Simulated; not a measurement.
The numbers below are computed, except where a source is named.
Polarisability of neutral californium, [Rn] 5f10 7s2, at imaginary frequency. Code: a radial shooting solver on a logarithmic mesh with Libxc functionals. Model: scalar-relativistic Kohn-Sham, exchange-only LDA, spin-polarised, spherical densities, finite nucleus; open shells are filled with parallel spins first (spin-orbit coupling, left out, can overturn this in heavy ions); Fermi nuclear charge, rms radius 5.84 fm (estimated from 0.836 A^(1/3) + 0.57 fm). Response by self-consistent Sternheimer equations with the Hartree and adiabatic exchange-only LDA kernel, the relativistic mass of each level held fixed and spin-orbit coupling left out.

w (hartree),alpha1(iw) (bohr^3)
0.00266,132.1
0.0143,130.6
0.0360,122.9
0.0697,103.9
0.118,76.27
0.186,50.00
0.280,31.16
0.413,19.49
0.605,12.52
0.892,8.156
1.35,5.155
2.12,2.987
3.59,1.480
6.94,0.5551
17.5,0.1221

Static values: alpha1 = 132.2 bohr^3 (19.58 angstrom^3; uncoupled 254.6). C6 = 1948, triple-dipole C9 = 180600 atomic units. One-pole (London) frequency 4 C6 / (3 alpha1^2) = 0.149 hartree, against 0.060 for minus the highest occupied eigenvalue. Recommended static value: 122 bohr^3 (Schwerdtfeger and Nagle, 2023 table).

The calculation behind this took 7 s (wall time) on one thread (processor not recorded).
